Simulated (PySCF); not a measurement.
Predicted microwave data (PBE0/def2-SVPD in PySCF (dipole) on a GFN2-xTB geometry, gas phase) for one isomer of C3H14Si3:

| Item | Value |
| --- | --- |
| Rotational constants | A = 1682, B = 1435, C = 1298 MHz |
| Dipole components | \|μa\| = 0.60 D, \|μb\| = 0.00 D, \|μc\| = 0.71 D |
| Inertial defect | -263.31 u·Å² |
| κ | -0.29 |

Task: Which structure is it? (One computed conformer of each.)
A. `[CH3:1][C@H:2]([SiH3:3])[SiH2:4][CH2:5][SiH3:6]` with C1–C2–Si4–C5 -179°, C2–Si4–C5–Si6 173°
B. `CCC([SiH3])([SiH3])[SiH3]`
C. `[CH3:1][CH2:2][CH2:3][SiH:4]([SiH3:5])[SiH3:6]` with C1–C2–C3–Si4 62°, C2–C3–Si4–Si5 -85°
D. `[CH3:1][CH2:2][Si@H:3]([SiH3:4])[SiH2:5][CH3:6]` with C1–C2–Si3–Si4 179°, C2–Si3–Si5–C6 167°

Result: B. It is CCC([SiH3])([SiH3])[SiH3], an asymmetric top, point group Cs. The candidates at the same level (rigid rotor, commonest isotopes):

```json
{"SMILES": "C[C@H]([SiH3])[SiH2]C[SiH3]", "A (MHz)": "3383", "B (MHz)": "749.3", "C (MHz)": "644.0", "μa (D)": "0.62", "μb (D)": "0.00", "μc (D)": "0.69", "Δ (u·Å²)": "-39.05", "point group": "C1", "rotor": "near-prolate asymmetric top"}
{"SMILES": "CCC[SiH]([SiH3])[SiH3]", "A (MHz)": "1472", "B (MHz)": "1437", "C (MHz)": "941.7", "μa (D)": "0.73", "μb (D)": "0.80", "μc (D)": "0.34", "Δ (u·Å²)": "-158.27", "point group": "C1", "rotor": "asymmetric top"}
{"SMILES": "CC[Si@H]([SiH3])[SiH2]C", "A (MHz)": "1515", "B (MHz)": "1367", "C (MHz)": "768.4", "μa (D)": "0.24", "μb (D)": "0.29", "μc (D)": "0.02", "Δ (u·Å²)": "-45.49", "point group": "C1", "rotor": "asymmetric top"}
{"SMILES": "CCC([SiH3])([SiH3])[SiH3]", "A (MHz)": "1682", "B (MHz)": "1435", "C (MHz)": "1298", "μa (D)": "0.60", "μb (D)": "0.00", "μc (D)": "0.71", "Δ (u·Å²)": "-263.31", "point group": "Cs", "rotor": "asymmetric top"}
```

`C[C@H]([SiH3])[SiH2]C[SiH3]` has A 101 % too high; `CC[Si@H]([SiH3])[SiH2]C` has C 41 % too low; `CCC[SiH]([SiH3])[SiH3]` has C 27 % too low. In the right answer the mirror of this Cs structure is the ac plane, so μb vanishes by symmetry. No structure here is proved a minimum.

Run times: 4 timed runs behind this (TDDFT PBE0/def2-SVPD; inputs of 20 atoms) needed 28 s to 1.7 min of wall time each, on one thread of AMD EPYC 9R45 or Arm Neoverse N1. The hosts were shared, so the times are rough.
